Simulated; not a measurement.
Program: an electronic-structure code. Geometries: PBE0-D4/def2-TZVP. ΔE: electronic, gas phase. CCSD(T)/CBS is the MP2 limit (def2-TZVPP, def2-QZVPP) plus CCSD(T) − MP2 in def2-TZVPP, frozen cores. This one scheme is used for every species. Functionals use def2-TZVPP. B3LYP here is the variant with VWN-RPA as its local correlation; programs differ in this. One conformer a species, not always the lowest.

Consider the ligand exchange at the Si–N bond: `N[SiH2]S` + `OCS` → `SCO[SiH2]S` + NH₃.

Is it downhill or uphill in electronic energy at CCSD(T)/CBS, and by how much? (Best estimate.)

Computed: Downhill: ΔE = -56.7 kJ/mol.

What do these levels give: r2SCAN-D4, PBE0-D4, PBE, B3LYP, SCS-MP2/def2-TZVPP, CCSD/CBS(def2)? (Estimate.)

The program gave: r2SCAN-D4 -57.0, PBE0-D4 -53.5, PBE -48.8, B3LYP -49.8, SCS-MP2/def2-TZVPP -57.6, CCSD/CBS(def2) -54.1 kJ/mol.

Largest T1 diagnostic among the species: 0.012.

In def2-TZVPP, CCSD(T) changes the Hartree–Fock value by −9.8 kJ/mol (the triples alone add −2.6 kJ/mol) and MP2 changes it by −11.5 kJ/mol. The D4 term adds −10.1 kJ/mol with B3LYP and −6.0 kJ/mol with PBE0; it sums over pairs of atoms, weighted by their polarisabilities, and B3LYP, whose exchange is more repulsive, gets the larger term.

Wall times of runs on species here (4 to 11 atoms): PBE0-D4/def2-TZVPP single point (4 runs), 0.46 to 4.8 s each on 2 to 4 threads; PBE0-D4/def2-TZVP vibrational analysis (3 runs), 7.5 to 75 s each on 2 threads. They ran on various AMD EPYC, Arm Neoverse and Intel Xeon processors. The hosts were shared, and the program was a development build.
